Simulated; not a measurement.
Values are calculated unless marked as measured or tabulated.
All-electron atom: the actinium ion Ac36+ in [Kr] 4d10 4f7. Code: a radial shooting solver on a logarithmic mesh with Libxc functionals. Model: Dirac Kohn-Sham, BLYP, spin-unpolarised, spherical densities, finite nucleus; open shells fill j = l - 1/2 first; Fermi nuclear charge, rms radius 5.6697 fm.

Unscreened Slater integrals over Kohn-Sham orbitals (cm^-1). Large and small components are both included. Empty in this configuration: 5s1/2.

| integral | value |
|---|---|
| F0(4f7/2,4f7/2) | 592220 |
| F2(4f7/2,4f7/2) | 314000 |
| F4(4f7/2,4f7/2) | 204970 |
| F6(4f7/2,4f7/2) | 149990 |
| F0(4f7/2,4f5/2) | 595570 |
| F2(4f7/2,4f5/2) | 315240 |
| F4(4f7/2,4f5/2) | 205660 |
| G2(4f7/2,4f5/2) | 312270 |
| G4(4f7/2,4f5/2) | 203810 |
| G6(4f7/2,4f5/2) | 149120 |
| F0(4f7/2,4d5/2) | 567670 |
| F2(4f7/2,4d5/2) | 283280 |
| F4(4f7/2,4d5/2) | 184000 |
| G1(4f7/2,4d5/2) | 295180 |
| G3(4f7/2,4d5/2) | 202010 |
| G5(4f7/2,4d5/2) | 147920 |
| F0(4f7/2,4d3/2) | 575350 |
| F2(4f7/2,4d3/2) | 288460 |
| G3(4f7/2,4d3/2) | 207440 |
| G5(4f7/2,4d3/2) | 151440 |
| F0(4f7/2,5s1/2) | 390890 |
| G3(4f7/2,5s1/2) | 42901 |
| F0(4f5/2,4f5/2) | 599010 |
| F2(4f5/2,4f5/2) | 316600 |
| F4(4f5/2,4f5/2) | 206440 |
| F0(4f5/2,4d5/2) | 570550 |
| F2(4f5/2,4d5/2) | 283290 |
| F4(4f5/2,4d5/2) | 183550 |
| G1(4f5/2,4d5/2) | 292320 |
| G3(4f5/2,4d5/2) | 200140 |
| G5(4f5/2,4d5/2) | 146560 |
| F0(4f5/2,4d3/2) | 578370 |
| F2(4f5/2,4d3/2) | 288640 |
| G1(4f5/2,4d3/2) | 305480 |
| G3(4f5/2,4d3/2) | 207730 |
| F0(4f5/2,5s1/2) | 391830 |
| G3(4f5/2,5s1/2) | 42234 |
| F0(4d5/2,4d5/2) | 554850 |
| F2(4d5/2,4d5/2) | 282930 |
| F4(4d5/2,4d5/2) | 192010 |
| F0(4d5/2,4d3/2) | 561650 |
| F2(4d5/2,4d3/2) | 285610 |
| G2(4d5/2,4d3/2) | 283620 |
| G4(4d5/2,4d3/2) | 192540 |
| F0(4d5/2,5s1/2) | 386710 |
| G2(4d5/2,5s1/2) | 46344 |
| F0(4d3/2,4d3/2) | 568830 |
| F2(4d3/2,4d3/2) | 288920 |
| F0(4d3/2,5s1/2) | 388820 |
| G2(4d3/2,5s1/2) | 44354 |
| F0(5s1/2,5s1/2) | 326000 |

Run time: the calculation behind this took 0.14 s of wall time on one thread (processor not recorded).
